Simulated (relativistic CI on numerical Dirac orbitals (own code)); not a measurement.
Calculated at this level of theory: Dirac-Coulomb-Breit CI, KLI orbitals optimised for each configuration, model QED (radiative potential, 1s self-energy scaled to tabulated hydrogen-like ionisation energies), unscaled Slater integrals (own radial code, finite nucleus).

The strongest absorption lines from the ground level of an ion, among the configurations computed and to levels below about 207 eV (vacuum wavelength in Å, gf): 78.194 (3.8), 83.378 (7.5), 92.108 (2.5), 93.743 (18), 94.537 (1.1), 101.95 (2.2), 104.23 (0.97), 119.23 (0.91).

**Question.** Which ion is it?
A. Ac XX
B. Ac XXII
C. Ac XVIII
D. At XVI

**Answer.** A. Ac XX has 70 electrons and the ground level 5s2.5p6.5d2 3F_2; the strongest line goes to 5s2.5p6.5d.5f 3G°_3. The pattern of lines fixes the number of electrons, and along that sequence the line energies rise steadily with the charge (about as its square where n changes within one kind of shell, about linearly where n is kept but much faster in heavy ions where fine structure, which grows about as Z⁴, sets the gap, and irregularly where shells cross), which fixes Z. Configurations outside the model, such as inner-shell arrays, can give stronger lines. At this charge energies of transitions that change n are usually good to better than 1 %, and those within a shell (Δn = 0) to a few per cent. Terms inside the open d or f shell come out 10 to 20 % too wide with unscaled integrals.

LS names give the leading component of a level, which can be under half, so a name can repeat, a term be missing and a line seem to break the LS rules.

The calculation behind this took 2 s of wall time on one thread of Arm Neoverse V2. The host was shared with other jobs.
